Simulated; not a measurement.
Reactions of C2H9PSi (`CC[SiH2]P`).

Program: an electronic-structure code. Geometries: PBE0-D4/def2-TZVP. ΔE: electronic, gas phase. CCSD(T)/CBS is the MP2 limit (def2-TZVPP, def2-QZVPP) plus CCSD(T) − MP2 in def2-TZVPP, frozen cores. This one scheme is used for every species, atoms too. No spin–orbit coupling; open shells (•) take unrestricted orbitals. Spin–orbit coupling would lower the free atoms: a little for C, Si. def2 core potentials past Kr. Bonds to Ge, Sb are less sure, by a few kJ/mol each and by 10 to 20 or more in all where they break to atoms, as the def2 sets lack core-valence functions. Scalar relativity is left out up to krypton. One conformer a species, not always the lowest.

Q: Order these by ΔE at CCSD(T)/CBS, lowest first. (Best estimate.)
A. `CC[SiH2]P` + HCl → `P[SiH2]Cl` + `CC`
B. `CC[SiH2]P` → `[SiH3]P` + `C=C`
C. `CC[SiH2]P` → `[CH2]` (triplet) + `C[SiH2]P`
D. `CC[SiH2]P` + H₂S → `CC[SiH2]S` + PH₃
E. `CC[SiH2]P` + `[OH][SbH2]` → `P[O][SbH2]` + `CC[SiH3]`
F. `CC[SiH2]P` → 2 C• + 9 H• + P• + Si•
G. `CC[SiH2]P` + `[CH3][GeH2][Cl]` → `C[CH2][GeH2][Cl]` + `C[SiH2]P`

A: A (-24.2 kcal/mol), D (-9.2 kcal/mol), G (-0.8 kcal/mol), E (+7.9 kcal/mol), B (+33.2 kcal/mol), C (+101.7 kcal/mol), F (+1054.0 kcal/mol).

Largest T1 diagnostic: 0.015, for `P[O][SbH2]`.

Wall-clock times of runs on species here (2 to 13 atoms): PBE0-D4/def2-TZVPP single point (16 runs), 0.2 to 3.5 s each; PBE0-D4/def2-TZVP vibrational analysis (16 runs), 1.5 s to 2.8 min each. They ran on 2 to 4 threads of various AMD EPYC, Arm Neoverse and Intel Xeon processors (where recorded). Some hosts were shared with other jobs. The program was a development build.
